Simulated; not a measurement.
All-electron atom: the actinium ion Ac44+ in [Kr] 4d9 (the NIST ground configuration).

All-electron calculation, Dirac Kohn-Sham, BLYP, spin-unpolarised, spherical densities, finite nucleus; open shells fill j = l - 1/2 first; Fermi nuclear charge, rms radius 5.6697 fm. Program: a radial shooting solver on a logarithmic mesh with Libxc functionals.

Energy parts (hartree):
part                       energy
total                 -24538.6504
kinetic                29761.2788
electron-nucleus      -59513.2724
Hartree                 5583.4805
exchange-correlation    -370.1373

Orbitals (lengths in bohr, moments of r in powers of bohr; r(90%) holds 90 % of the orbital's charge):
orbital  occ.  eigenvalue (hartree)  r(90%)
1s1/2       2             -3996.562  0.0265
2s1/2       2             -796.7135  0.0938
2p1/2       2             -770.6631  0.0815
2p3/2       4             -651.2385  0.0945
3s1/2       2             -252.4961   0.226
3p1/2       2             -240.7232   0.218
3p3/2       4             -213.0021   0.241
3d3/2       4             -194.1515   0.216
3d5/2       6             -188.4219   0.223
4s1/2       2             -109.5388   0.449
4p1/2       2             -104.2908   0.449
4p3/2       4             -95.73943   0.485
4d3/2       4             -87.45325   0.479
4d5/2       5             -85.71685   0.489
5s1/2       0             -60.49733   0.779
5p1/2       0             -58.03051   0.788
5p3/2       0             -54.61649   0.839

The highest occupied level is 4d5/2 at -2332.5 eV. The density falls to 0.001 e/bohr^3 at r = 0.94 bohr. For comparison, the ionisation energy in NIST's Atomic Spectra Database is 2362 eV (theoretical). In exact Kohn-Sham theory the highest level is minus the ionisation energy, but local and semilocal functionals leave it too shallow, through self-interaction and a potential that decays too fast; potentials with the right tail come closer. Summed over all electrons, <r^2> = 2.600 bohr^2, which gives a Langevin (diamagnetic) susceptibility term of -2.06 x 10^-6 cm^3/mol. The electron density at the nucleus is 4.845e+06 e/bohr^3.

Beside tabulated values, note that spin-unpolarised runs miss the spin-polarisation part of the exchange energy of open shells.

The calculation behind this needed 0.12 s on one thread (processor not recorded).
